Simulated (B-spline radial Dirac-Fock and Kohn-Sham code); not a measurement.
**EELS cross sections of the Lv O7 (5f7/2) edge**

System: atomic livermorium in the configuration 1s2 2s2 2p6 3s2 3p6 3d10 4s2 4p6 4d10 4f14 5s2 5p6 5d10 5f14 6s2 6p6 6d10 7s2 7p4 (predicted ground configuration). Model: the first Born approximation with generalised oscillator strengths from a Dirac-Hartree-Slater potential (longitudinal and transverse terms; continuum final states only, so no white lines or fine structure). Program: a radial atomic solver. The edge is taken at 133.0 eV (orbital energy of the model).

Edge shape dσ/dE in barn per eV:

| E − edge (eV) | 80 kV, 10 mrad | 300 kV, 20 mrad | 300 kV, 50 mrad |
| --- | --- | --- | --- |
| 1 | 119 | 78.6 | 80.5 |
| 3 | 145 | 98.4 | 101 |
| 6 | 166 | 124 | 127 |
| 10 | 184 | 164 | 171 |
| 15 | 192 | 176 | 183 |
| 20 | 232 | 196 | 203 |
| 30 | 646 | 464 | 472 |
| 40 | 2220 | 1530 | 1550 |
| 50 | 5580 | 3900 | 3950 |
| 65 | 3750 | 2750 | 2790 |
| 80 | 1550 | 1200 | 1230 |
| 100 | 585 | 499 | 520 |
| 125 | 203 | 203 | 219 |
| 150 | 76.4 | 96.6 | 110 |
| 200 | 16.9 | 38.5 | 49.9 |
| 250 | 13.3 | 30.3 | 40.9 |
| 300 | 15.2 | 28.8 | 39.1 |

For the first setting the maximum lies 50 eV above the edge, a delayed edge: the centrifugal barrier keeps slow electrons of high angular momentum away from the core. The intensity 300 eV above the edge is 0.27 % of the maximum.

Values without a named source are computed, but for edge energies of neutral atoms, which are taken from tables.
